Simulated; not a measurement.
Minus the highest occupied eigenvalue as an estimate of the ionisation energy, Pa40+ to Pa59+. The LB94 potential has the -1/r tail that LDA and GGA lack but no energy functional. All-electron calculation, scalar-relativistic Kohn-Sham, LB94 model potential, spin-polarised, spherical densities, finite nucleus; open shells are filled with parallel spins first (spin-orbit coupling, left out, can overturn this in heavy ions); Fermi nuclear charge, rms radius 5.6995 fm. Program: a radial shooting solver on a logarithmic mesh with Libxc functionals.

| species | configuration | HOMO | -e(HOMO) (eV) | <r> (bohr) | IE, NIST (eV) | kind |
|---|---|---|---|---|---|---|
| Pa40+ | [Kr] 4d10 4f5 | 4f up | 1824.8 | 0.314 | 1830 | theory |
| Pa41+ | [Kr] 4d10 4f4 | 4f up | 1895.9 | 0.311 | 1910 | theory |
| Pa42+ | [Kr] 4d10 4f3 | 4f up | 1968.0 | 0.308 | 1980 | theory |
| Pa43+ | [Kr] 4d10 4f2 | 4f up | 2041.1 | 0.305 | 2060 | theory |
| Pa44+ | [Kr] 4d10 4f1 | 4f up | 2115.1 | 0.303 | 2130 | theory |
| Pa45+ | [Kr] 4d10 | 4d | 2502.5 | 0.325 | 2483 | theory |
| Pa46+ | [Kr] 4d9 | 4d down | 2572.5 | 0.323 | 2550 | theory |
| Pa47+ | [Kr] 4d8 | 4d down | 2643.0 | 0.321 | 2620 | theory |
| Pa48+ | [Kr] 4d7 | 4d down | 2714.2 | 0.319 | 2696 | theory |
| Pa49+ | [Kr] 4d6 | 4d down | 2786.0 | 0.317 | 2766 | theory |
| Pa50+ | [Kr] 4d5 | 4d up | 2868.4 | 0.315 | 2837 | theory |
| Pa51+ | [Kr] 4d4 | 4d up | 2941.6 | 0.313 | 2968 | theory |
| Pa52+ | [Kr] 4d3 | 4d up | 3015.3 | 0.311 | 3040 | theory |
| Pa53+ | [Kr] 4d2 | 4d up | 3089.7 | 0.310 | 3119 | theory |
| Pa54+ | [Kr] 4d1 | 4d up | 3164.6 | 0.308 | 3193 | theory |
| Pa55+ | [Kr] | 4p | 3570.8 | 0.309 | 3488 | theory |
| Pa56+ | [Ar] 3d10 4s2 4p5 | 4p down | 3646.0 | 0.308 | 3558 | theory |
| Pa57+ | [Ar] 3d10 4s2 4p4 | 4p down | 3721.8 | 0.306 | 3637 | theory |
| Pa58+ | [Ar] 3d10 4s2 4p3 | 4p up | 3804.5 | 0.305 | 3709 | theory |
| Pa59+ | [Ar] 3d10 4s2 4p2 | 4p up | 3881.1 | 0.304 | 4077 | theory |

Reference values: NIST Atomic Spectra Database (exp. = measured, semi-emp. = semi-empirical, theory = theoretical value adopted there). Open shells are spherical and high-spin; term and fine-structure splittings are not resolved. Spin-orbit splitting is averaged out at the scalar-relativistic level.

Timing: 20 timed runs behind this took 0.16 to 0.22 s of wall time each (median 0.19 s), on one thread (processor not recorded).
